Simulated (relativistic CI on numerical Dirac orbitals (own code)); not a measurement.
# Level scheme of Rf XCVI

Calculated at this level of theory: Dirac-Coulomb-Breit CI, KLI orbitals optimised for each configuration, model QED, unscaled Slater integrals (own radial code, finite nucleus).

Configuration list (outside the closed core 1s2): 2s2 2p5, 2s 2p6, 2s2 2p4 3s, 2s2 2p4 3p, 2s2 2p4 3d, 2p6 3s, 2p6 3p, 2s 2p5 3s, 2p6 3d, 2s 2p5 3p, 2s2 2p4 4s, 2s 2p5 3d, 2s2 2p4 4p, 2s2 2p4 4d, 2s2 2p4 4f, 2s2 2p3 3s2, 2s2 2p3 3s 3p, 2s2 2p4 5s, 2s2 2p3 3s 3d, 2s2 2p4 5p, 2s2 2p3 3p2, 2s2 2p4 5d, 2s2 2p4 5f, 2s2 2p4 5g, 2s2 2p3 3p 3d, 2s 2p5 4s, 2s 2p4 3s2, 2s2 2p3 3d2, 2s 2p5 4p, 2s 2p5 4d, 2s 2p4 3s 3p, 2s 2p5 4f, 2s 2p4 3s 3d, 2s 2p4 3p2, 2s 2p4 3p 3d, 2s 2p5 5s. Levels of other configurations are missing.

The lowest level is 2s2 2p5 2P°_3/2, with 100 % of that term; Hund's rules for 2s2 2p5 give 2P° with J = 3/2, in agreement.

| No. | Configuration | Term | J | E (eV) | % | Next component (%) | jj configuration (%) |
| --- | --- | --- | --- | --- | --- | --- | --- |
| 1 | 2s2 2p5 | 2P° | 3/2 | 0.0 | 100 |  | 2p3/2^3 (100) |
| 2 | 2s2 2p5 | 2P° | 1/2 | 7335.7 | 100 |  | 2p1/2 2p3/2^4 (100) |
| 3 | 2s 2p6 | 2S | 1/2 | 8174.4 | 100 |  | 2s (100) |
| 4 | 2p4(3P) 3s | 4P | 5/2 | 16329.5 | 67 | 33 2D | 2p3/2^2 3s (100) |
| 5 | 2p4(3P) 3s | 2P | 3/2 | 16348.3 | 56 | 33 2D | 2p3/2^2 3s (100) |
| 6 | 2p4(1S) 3s | 2S | 1/2 | 16441.7 | 66 | 23 4P | 2p3/2^2 3s (100) |
| 7 | 2p4(3P) 3p | 2D° | 5/2 | 16570.0 | 37 | 26 4D° | 2p3/2^2 3p1/2 (100) |
| 8 | 2p4(3P) 3p | 4P° | 3/2 | 16571.7 | 30 | 26 2P° | 2p3/2^2 3p1/2 (100) |
| 9 | 2p4(1S) 3p | 2P° | 1/2 | 16675.3 | 74 | 19 4D° | 2p3/2^2 3p1/2 (100) |
| 10 | 2p4(3P) 3p | 4D° | 7/2 | 18671.2 | 67 | 33 2F° | 2p3/2^2 3p3/2 (100) |
| 11 | 2p4(3P) 3p | 2D° | 5/2 | 18672.5 | 52 | 39 4P° | 2p3/2^2 3p3/2 (100) |
| 12 | 2p4(1D) 3p | 2P° | 1/2 | 18674.4 | 52 | 37 2S° | 2p3/2^2 3p3/2 (100) |
| 13 | 2p4(3P) 3p | 2P° | 3/2 | 18755.0 | 49 | 28 2D° | 2p3/2^2 3p3/2 (100) |
| 14 | 2p4(1S) 3p | 2P° | 3/2 | 18799.8 | 71 | 12 4D° | 2p3/2^2 3p3/2 (100) |
| 15 | 2p4(3P) 3d | 2F | 7/2 | 18893.9 | 39 | 30 2G | 2p3/2^2 3d3/2 (100) |
| 16 | 2p4(3P) 3d | 4D | 5/2 | 18898.1 | 30 | 29 2F | 2p3/2^2 3d3/2 (100) |
| 17 | 2p4(3P) 3d | 4D | 3/2 | 18898.9 | 31 | 31 2D | 2p3/2^2 3d3/2 (100) |
| 18 | 2p4(3P) 3d | 4P | 1/2 | 18905.5 | 53 | 24 2P | 2p3/2^2 3d3/2 (100) |
| 19 | 2p4(1S) 3d | 2D | 3/2 | 19004.2 | 70 | 17 4F | 2p3/2^2 3d3/2 (100) |
| 20 | 2p4(3P) 3d | 4F | 9/2 | 19316.4 | 67 | 33 2G | 2p3/2^2 3d5/2 (100) |
| 21 | 2p4(1D) 3d | 2F | 7/2 | 19317.4 | 50 | 40 4D | 2p3/2^2 3d5/2 (100) |
| 22 | 2p4(3P) 3d | 2P | 1/2 | 19340.5 | 65 | 21 2S | 2p3/2^2 3d5/2 (100) |
| 23 | 2p4(3P) 3d | 2D | 5/2 | 19375.4 | 53 | 20 4P | 2p3/2^2 3d5/2 (100) |
| 24 | 2p4(3P) 3d | 2P | 3/2 | 19376.5 | 47 | 32 2D | 2p3/2^2 3d5/2 (100) |
| 25 | 2p4(1S) 3d | 2D | 5/2 | 19443.0 | 70 | 10 4D | 2p3/2^2 3d5/2 (100) |
| 26 | 2p4(3P) 3s | 4P | 3/2 | 23706.8 | 88 | 10 2P | 2p1/2 2p3/2^3 3s (100) |
| 27 | 2p4(1D) 3s | 2D | 5/2 | 23720.8 | 67 | 33 4P | 2p1/2 2p3/2^3 3s (100) |
| 28 | 2p4(3P) 3s | 2P | 1/2 | 23722.3 | 67 | 33 4P | 2p1/2 2p3/2^3 3s (100) |
| 29 | 2p4(1D) 3s | 2D | 3/2 | 23734.1 | 65 | 34 2P | 2p1/2 2p3/2^3 3s (100) |
| 30 | 2p4(3P) 3p | 4P° | 1/2 | 23933.0 | 50 | 28 4D° | 2p1/2 2p3/2^3 3p1/2 (100) |

Energies count from the lowest computed level; ° marks odd parity. Percentages are summed over parent terms; the parents shown are those of the largest component, closed shells are left out there. Filled j subshells are mostly left out of the jj labels.

The mean weight of the leading LS term, summed over parents, in these 30 levels is 61 %, and that of the leading jj configuration (from the same eigenvectors) 100 %, so jj coupling describes them better and the LS labels are nominal.

At this charge energies of transitions that change n are usually good to better than 1 %, and those within a shell (Δn = 0) to a few per cent.

LS names give the leading component of a level, which can be under half, so a name can repeat, a term be missing and a line seem to break the LS rules.

Time and hardware: the calculation behind this took 3 s of wall time on one thread (processor not recorded).
